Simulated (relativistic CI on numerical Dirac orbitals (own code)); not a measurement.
# Bk⁸⁰⁺: sensitivity of the levels to the model

Base calculation: Dirac-Coulomb-Breit CI, orbitals from a KLI potential per configuration, model QED, unscaled Slater integrals.

CI space (outside the closed core [Ne]): 3s²3p⁵, 3s²3p⁴3d, 3s3p⁶, 3s3p⁵3d, 3s3p⁴3d², 3p⁶3d, 3s²3p³3d4p, 3s²3p⁴4s, 3s3p⁴3d4s, 3s²3p⁴4p, 3p⁶4s, 3s²3p⁴4d, 3s²3p³3d4s, 3s²3p²3d²4s, 3s3p³3d²4s, 3s²3p²3d4s², 3s²3p²3d4s4p, 3s²3p²3d4s4d. Double excitations out of closed p, d and f shells are left out; levels of such configurations are missing from the list, as are those of other unlisted configurations, and high levels can miss mixing partners.

Variants: (1) valence Slater integrals scaled by 0.9; (2) QED terms removed; (3) one mean potential for all configurations. Shifts of the energy above 3s²3p⁵ ²P°3/2, in eV, for the lowest level and the first level of each name with at least 55 % of one term (blank where a level changes its place among those of its configuration and J or its character, or is not in the variant):

| Level | Base | Δ(1) | Δ(2) | Δ(3) |
| --- | --- | --- | --- | --- |
| 3s²3p⁵ ²P°3/2 | 0.00 | 0.00 | 0.00 | 0.00 |
| 3s²3p⁴3d ⁴F9/2 | 611.74 | +1.73 | +2.63 | -0.48 |
| 3s²3p⁴3d ²P1/2 | 625.57 | +0.80 | +2.65 | -0.48 |
| 3s²3p⁴3d ²D5/2 | 654.48 | -2.20 | +2.64 | -0.48 |
| 3s²3p⁵ ²P°1/2 | 1341.16 | +0.35 | -0.14 | +0.01 |
| 3s3p⁶ ²S1/2 | 1632.22 | +6.13 | +8.17 | -0.05 |
| 3s²3p⁴3d ⁴D1/2 | 1657.95 | +4.29 | +4.20 | -0.40 |
| 3s²3p⁴3d ²G7/2 | 1680.12 | +1.58 | +3.06 | -0.48 |
| 3s²3p⁴3d ²G9/2 | 1956.45 | +1.29 | +2.46 | -0.48 |
| 3s3p⁵3d ⁴P°1/2 | 1973.18 | +4.90 | +14.87 | -0.18 |
| 3s3p⁵3d ²P°1/2 | 2044.42 | -2.34 | +14.84 | -0.16 |
| 3s3p⁵3d ²F°5/2 | 2045.99 | -2.52 | +14.87 | -0.16 |
| 3s3p⁵3d ²D°3/2 | 2051.01 | -2.76 | +14.86 | -0.16 |
| 3s3p⁵3d ⁴F°9/2 | 2252.95 | +3.78 | +14.27 | -0.21 |
| 3s3p⁵3d ⁴D°7/2 | 2281.15 | +1.08 | +14.27 | -0.20 |
| 3s3p⁵3d ²P°3/2 | 2358.52 | -6.54 | +14.27 | -0.20 |
| 3s3p⁴3d² ⁴F3/2 | 2362.32 | +2.05 | +17.98 | -0.40 |

At this charge energies of transitions that change n are usually good to better than 1 %, and those within a shell (Δn = 0) to a few per cent.

Ionisation energy from the two ground configurations alone: base 11189.3 eV; QED terms removed 11191.9 eV. The NIST ASD value (theoretical) is 11190 eV.

LS names give the leading component of a level, which can be under half, so a name can repeat, a term be missing and a line seem to break the LS rules.

Time and hardware: 4 timed runs behind this took 1.5 to 2 s of wall time each, on one thread of Arm Neoverse N1. The hosts were shared, so the times are rough.
